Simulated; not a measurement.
All-electron atom: neutral oganesson in [Rn] 5f14 6d9 7s2 7p6 6f1 (a chosen configuration; the ground configuration is not known). Method: Dirac Kohn-Sham, PBEsol, spin-unpolarised, spherical densities, finite nucleus; open shells are shared between the two j in proportion to 2j + 1; Fermi nuclear charge, rms radius 6.14 fm (estimated from 0.836 A^(1/3) + 0.57 fm); computed with a radial shooting solver on a logarithmic mesh with Libxc functionals. Some entries of the table are withheld. Estimate them.

| orbital | occ. | eigenvalue (hartree) | r(max) (bohr) |
|---|---|---|---|
| 1s1/2 | 2 | -8139.858 | 0.004510 |
| 2s1/2 | 2 | -1700.396 | 0.03107 |
| 2p1/2 | 2 | -1668.083 | 0.01922 |
| 2p3/2 | 4 | -1125.430 | 0.03246 |
| 3s1/2 | 2 | -462.0806 | 0.09049 |
| 3p1/2 | 2 | (1) | 0.08145 |
| 3p3/2 | 4 | (2) | 0.1069 |
| 3d3/2 | 4 | -280.9730 | 0.08035 |
| 3d5/2 | 6 | -260.0409 | 0.08634 |
| 4s1/2 | 2 | -136.3049 | 0.2010 |
| 4p1/2 | 2 | -126.9234 | 0.1945 |
| 4p3/2 | 4 | -88.50498 | 0.2405 |
| 4d3/2 | 4 | -73.43832 | 0.2265 |
| 4d5/2 | 6 | -67.64006 | 0.2378 |
| 4f5/2 | 6 | -47.95464 | 0.1928 |
| 4f7/2 | 8 | -46.21912 | 0.1975 |
| 5s1/2 | 2 | -37.97572 | 0.3979 |
| 5p1/2 | 2 | -33.57672 | 0.3988 |
| 5p3/2 | 4 | -22.12236 | 0.4832 |
| 5d3/2 | 4 | -15.59540 | 0.4949 |
| 5d5/2 | 6 | -14.04573 | 0.5173 |
| 6s1/2 | 2 | -8.45016 | 0.7703 |
| 6p1/2 | 2 | -6.71492 | (3) |
| 5f5/2 | 6 | -6.20824 | 0.5416 |
| 5f7/2 | 8 | -5.84771 | 0.5531 |
| 6p3/2 | 4 | -3.95750 | (4) |
| 6d3/2 | 3.6 | -1.82516 | 1.112 |
| 6d5/2 | 5.4 | -1.55984 | 1.172 |
| 7s1/2 | 2 | -1.31588 | 1.607 |
| 7p1/2 | 2 | -0.83718 | 1.772 |
| 7p3/2 | 4 | -0.43886 | 2.326 |
| 7d3/2 | 0 | -0.08671 | 3.603 |
| 7d5/2 | 0 | -0.07482 | 3.919 |
| 6f5/2 | 0.428571 | -0.01550 | 16.42 |
| 6f7/2 | 0.571429 | -0.01546 | 16.45 |

Answer. 
(1) 3p1/2 eigenvalue (hartree): -444.0056
(2) 3p3/2 eigenvalue (hartree): -311.5583
(3) 6p1/2 r(max) (bohr): 0.7979
(4) 6p3/2 r(max) (bohr): 0.9812

Time and hardware: the run behind this took 0.29 s on one thread (processor not recorded).
